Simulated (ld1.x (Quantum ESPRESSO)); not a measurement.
## Be (Z = 4): PAW pseudisation with PW91, non-relativistic reference atom.

- Element: Be (Z = 4)
- Generator: ld1.x (Quantum ESPRESSO) 7.5
- Type: PAW
- Functional: PW91
- Relativity: non-relativistic
- Frozen core: none
- Valence charge: 4
- Reference configuration: 1s2 2s2 2p0
- Partial waves: 1s (bound): rcut 0.65, rcutus 0.80 bohr; 2s (bound): rcut 0.65, rcutus 0.80 bohr; 2p (bound, empty): rcut 3.10, rcutus 4.30 bohr; 2p channel at 3.8 Ry: rcut 3.10, rcutus 4.30 bohr
- Local potential: all-electron potential smoothed inside 0.65 bohr (lloc = -1)
- Core correction: none
- Augmentation charge: BESSEL, radius 0.50 bohr

All-electron outer shells of the reference configuration (PW91, non-relativistic, ld1.x):

```
shell  level (eV)  outermost node (bohr)  outermost maximum (bohr)
   1s     -106.44                      –                      0.27
   2s       -5.64                   0.59                      2.04
   2p       -2.05                      –                      2.28
```

What the tests gave:

* Cutoffs needed: 120 Ry and 160 Ry (the cutoffs (Ry, on a coarse ladder) from which the occupation-weighted sum of valence levels, in a spherical-Bessel basis at the reference potential, stays within 10 and 1 mRy of its value at 400 Ry)
* Ghost test: ghost state, extra bound levels that the all-electron valence spectrum of the same l lacks: p at -41.9 eV; a true bound ghost makes a file unfit for plane-wave use (spherical-Bessel basis up to 400 Ry, 20 bohr box)
* Largest excitation error: -537 meV (all-electron minus pseudo) for 1s2 2s0 2p1, out of 7 test configurations
* Lowest eigenvalue of the overlap operator: 0.04 (p channel)

Generation and tests took about 1.3 s on one core of a shared server CPU.
